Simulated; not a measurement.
One change: `CSC(O)[SiH3]` becomes `OC([SiH3])Cl`.

PBE0-D4/def2-TZVP geometries, multiplicity 1. Each molecule was computed in one conformer, which needn't be the lowest.

| property | `CSC(O)[SiH3]` |
| --- | --- |
| LUMO energy (PBE0/def2-TZVPP) / eV | 0.30 |
| HOMO–LUMO gap (ωB97M-V/def2-TZVPP) / eV | 10.79 |
| size of the dipole moment (PBE/def2-TZVPP) / D | 2.06 |
| LUMO energy (PBE/def2-TZVPP) / eV | -0.55 |
| HOMO energy (ωB97M-V/def2-TZVPP) / eV | -8.90 |
| size of the dipole moment (ωB97M-V/def2-TZVPP) / D | 2.10 |

(1) Give the same properties after the change, and the shifts. (An estimate is asked.)

Results:

(1) The calculation gave: 
```tsv
property	`OC([SiH3])Cl`	shift
LUMO energy (PBE0/def2-TZVPP) / eV	0.05	-0.25
HOMO–LUMO gap (ωB97M-V/def2-TZVPP) / eV	12.15	1.36
size of the dipole moment (PBE/def2-TZVPP) / D	1.74	-0.32
LUMO energy (PBE/def2-TZVPP) / eV	-0.90	-0.35
HOMO energy (ωB97M-V/def2-TZVPP) / eV	-10.40	-1.50
size of the dipole moment (ωB97M-V/def2-TZVPP) / D	1.76	-0.34
```

With PBE0 the HOMO falls by 1.46 eV and the LUMO falls by 0.25 eV, so the gap widens by about 1.21 eV. PBE moves the HOMO by -1.28 eV and ωB97M-V by -1.50 eV. Dipoles are sizes alone; their direction can turn.

Positive LUMOs are unbound, so they and the gaps depend on the basis.

Wall times of runs on species here (9 to 13 atoms): PBE0-D4/def2-TZVPP single point (2 runs), 3.2 to 3.7 s each on 2 to 4 threads; B97M-V/def2-TZVPP single point, 12 s on 2 threads; PBE0-D4/def2-TZVP relaxation (2 runs), 26 to 36 s each on 2 to 4 threads; PBE0-D4/def2-TZVP vibrational analysis, 2.4 min on 2 threads. The processor was Arm Neoverse V2. The hosts were shared, and the program was a development build.
